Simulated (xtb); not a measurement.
xtb input:

```bash
xtb mol.xyz --gfn 1 --opt tight --chrg 1 --uhf 0
```
mol.xyz:
```
5

B      0.75463725     0.20854978     0.04226581
N     -0.50761348    -0.14028287    -0.02843047
H      1.87925560     0.51934666     0.10525356
H     -1.28046013     0.52232676     0.05508646
H     -0.81868737    -1.10244223    -0.17265575
```

Task: Which total energy does the run end on?

Result: -5.71740 Eh (GFN1-xTB).

It need not be the lowest isomer of its formula.
